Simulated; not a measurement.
Exchange energies: the exact (Fock) value of the Kohn-Sham orbitals and density-functional approximations, as 100 (|E| - |E exact|)/|E exact|, negative where the magnitude is too small. Species: Re [Xe] 4f14 5d5 6s2; Fr+ [Rn]. All-electron calculation, non-relativistic Kohn-Sham, PBE, spin-polarised, spherical densities, point nucleus. Program: a radial shooting solver on a logarithmic mesh with Libxc functionals. Every spin shell is full or empty, so the densities are truly spherical. Functionals are evaluated on that one density, not self-consistently.

functional,Re,Fr+
exact (hartree),-309.923,-394.255
LDA,-3.81,-3.71
revPBE,-0.15,-0.30
PW86,-0.25,-0.46
SOGGA,-1.75,-1.79
APBE,+0.37,+0.18
revTPSS,-0.81,-0.94
SCAN,+0.15,+0.01
Tao-Mo,-0.73,-0.87

Cost: of two timed runs behind this, the shorter took 0.3 s of wall time and the longer 0.33 s, on one thread (processor not recorded).
